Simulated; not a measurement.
Reaction (cleavage of the Si–Al bond): `[CH3][Al]([OH])[SiH2]F` + `BC(=C)O` → `BC(=C)O[SiH2]F` + `[CH3][AlH][OH]`

Gas-phase electronic energies from the program, PBE0-D4/def2-TZVP geometries. CCSD(T)/CBS is the MP2 limit (def2-TZVPP, def2-QZVPP) plus CCSD(T) − MP2 in def2-TZVPP, frozen cores. DFT in def2-TZVPP. B3LYP here is the variant with VWN-RPA as its local correlation; programs differ in this. Each species was taken in one conformer, which may not be the lowest.

`[CH3][Al]([OH])[SiH2]F`:

Z-matrix (Å, degrees):
```
C
Al 1 1.942
H 1 1.095 2 111.3
H 1 1.093 2 111.4 3 -120.6
H 1 1.095 2 111.3 3 118.7
O 2 1.699 1 118.3 3 120.7
Si 2 2.473 1 125.2 3 -59.3
H 6 0.956 2 122.7 1 180.0
F 7 1.618 2 108.7 1 -179.9
H 7 1.493 2 114.0 1 61.1
H 7 1.493 2 114.0 1 -60.9
```

`BC(=C)O`:

Cartesian coordinates in Å:
```
B 0.267 -1.067 0.640
C 0.128 0.228 -0.170
C -1.079 0.799 -0.325
O 1.212 0.827 -0.746
H -0.701 -1.563 1.129
H 1.343 -1.579 0.781
H -1.216 1.716 -0.890
H -1.944 0.336 0.126
H 1.990 0.302 -0.545
```

`BC(=C)O[SiH2]F`:

Cartesian coordinates in Å:
```
B -1.358 0.285 0.668
C -0.462 -0.567 -0.243
C -0.959 -1.659 -0.845
O 0.850 -0.248 -0.468
Si 1.674 1.027 0.152
F 3.137 0.886 -0.450
H -0.928 1.263 1.213
H -2.495 -0.034 0.832
H -0.354 -2.283 -1.494
H -1.993 -1.928 -0.680
H 1.111 2.314 -0.310
H 1.777 0.943 1.625
```

`[CH3][AlH][OH]`:

```xyz
8

C     0.849    0.736    0.586
Al   -0.210   -0.436   -0.541
O    -1.802   -0.777   -0.046
H     1.724    0.211    0.984
H     0.273    1.119    1.431
H     1.232    1.590    0.019
H     0.317   -1.096   -1.887
H    -2.383   -1.348   -0.547
```

```csv
level,ΔE (kJ/mol),difference from CCSD(T)/CBS
PBE-D4,-77.9,28.4
PBE0-D4,-87.9,18.4
B3LYP-D4,-103.8,2.5
B2PLYP,-107.6,-1.3
r2SCAN,-99.4,6.9
PBE0,-85.6,20.7
B3LYP,-99.4,6.9
HF/def2-TZVPP,-124.4,-18.1
MP2/def2-TZVPP,-116.5,-10.2
SCS-MP2/def2-TZVPP,-117.3,-11.0
CCSD/def2-TZVPP,-109.3,-3.0
CCSD(T)/def2-TZVPP,-107.1,-0.8
HF/def2-QZVPP,-126.2,-19.9
MP2/def2-QZVPP,-116.7,-10.4
HF/CBS(def2),-126.4,-20.1
CCSD/CBS(def2),-108.6,-2.3
CCSD(T)/CBS,-106.3,0
```

Largest T1 diagnostic among the species: 0.013.

The D4 term adds −4.5 kJ/mol with B3LYP and −2.2 kJ/mol with PBE0; it sums over pairs of atoms, weighted by their polarisabilities, and B3LYP, whose exchange is more repulsive, gets the larger term. From PBE to PBE0 (25 % exact exchange), in def2-TZVPP and without D4, ΔE moves by −10.4 kJ/mol.

CCSD(T)/CBS has its own doubt, a few kJ/mol and more with outer-core shells, so smaller differences from it don't rank the levels.

Wall times of runs on species here (8 to 12 atoms): PBE-D4/def2-TZVPP single point (4 runs), 2.5 to 13 s each; PBE0-D4/def2-TZVPP single point (4 runs), 2.9 to 15 s each; B3LYP-D4/def2-TZVPP single point (4 runs), 4.4 to 17 s each; PBE0-D4/def2-TZVP relaxation (4 runs), 19 to 92 s each; PBE0-D4/def2-TZVP vibrational analysis (3 runs), 74 s to 6.5 min each; CCSD(T)/def2-TZVPP single point (4 runs), 38 s to 3.8 min each. They ran on 2 to 4 threads of various Arm Neoverse and Intel Xeon processors (where recorded). Some hosts were shared, so the times are rough. The program was a development build.
